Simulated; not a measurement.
Consider the atomization: `C[N][SiH2]F`• → C• + F• + 5 H• + N• + Si•.

Computed with an electronic-structure code on PBE0-D4/def2-TZVP structures; ΔE is electronic, products minus reactants. CBS: MP2 limit from def2 TZ/QZ plus the TZ coupled-cluster correction, frozen cores. This one scheme is used for every species, atoms too. DFT in def2-TZVPP. B3LYP here is the variant with VWN-RPA as its local correlation; programs differ in this. HSE06 is defined as in plane-wave codes. No spin–orbit coupling; open shells (•) take unrestricted orbitals. Spin–orbit coupling would lower the free atoms: a little for C, F, Si. Each species was taken in one conformer, which may not be the lowest.

| level | ΔE (eV) | difference from CCSD(T)/CBS |
| --- | --- | --- |
| LDA (SPW92) | 37.19 | 4.52 |
| B97M-V | 32.80 | 0.13 |
| PBE0-D4 | 32.58 | -0.09 |
| r2SCANh-D4 | 32.56 | -0.11 |
| r2SCAN0-D4 | 32.24 | -0.43 |
| HSE06-D4 | 32.60 | -0.07 |
| B2PLYP | 32.40 | -0.27 |
| PBE-QIDH | 32.27 | -0.40 |
| B3LYP | 32.60 | -0.07 |
| r2SCANh | 32.52 | -0.15 |
| r2SCAN0 | 32.20 | -0.47 |
| LC-ωPBE | 32.58 | -0.09 |
| HF/def2-SVP | 23.57 | -9.10 |
| CCSD(T)/def2-SVP | 30.27 | -2.40 |
| HF/def2-TZVPP | 23.88 | -8.79 |
| SCS-MP2/def2-QZVPP | 32.74 | 0.07 |
| CCSD(T)/CBS | 32.67 | 0 |

(1) What do rigid-rotor, harmonic-oscillator terms from PBE0-D4/def2-TZVP frequencies (298.15 K, 1 bar) make of the CCSD(T)/CBS value? (Best estimate.)

Largest T1 diagnostic among the species: 0.015.

## Answers

(1) The program gave: ΔZPE = -1.64 eV, ΔH = +31.41 eV, ΔS = 880 J/(mol·K), ΔG = +28.69 eV. Open shells count their whole term as degenerate.

From PBE to PBE0 (25 % exact exchange), in def2-TZVPP and without D4, ΔE moves by −0.59 eV: exact exchange takes away binding that semilocal exchange gives to molecules. Leaving LDA and LC-ωPBE aside and taking each functional with its dispersion term where it has one, the values, not all of them listed here, spread over 1.26 eV, from BHLYP-D4 to PBE-D4. LDA lies +4.14 eV from PBE without D4, its usual overbinding. The D4 term adds +0.24 eV with B3LYP and +0.12 eV with PBE0; it sums over pairs of atoms, weighted by their polarisabilities, and B3LYP, whose exchange is more repulsive, gets the larger term.

For atomizations the MP2-based limit and the directly extrapolated one differ by several kJ/mol either way, and by 10 to 25 for some Ge, Se and Sn compounds, so smaller differences from it don't rank the levels.

Wall-clock times of runs on species here (9 atoms): PBE-D4/def2-TZVPP single point, 3.1 s; BHLYP-D4/def2-TZVPP single point, 4.5 s; CCSD(T)/def2-SVP single point, 6.5 s; B97M-V/def2-TZVPP single point, 11 s; PBE0-D4/def2-TZVP relaxation, 30 s; CCSD(T)/def2-TZVPP single point, 2.9 min. They ran on 4 threads of Arm Neoverse V2. The hosts were shared with other jobs. The program was a development build.
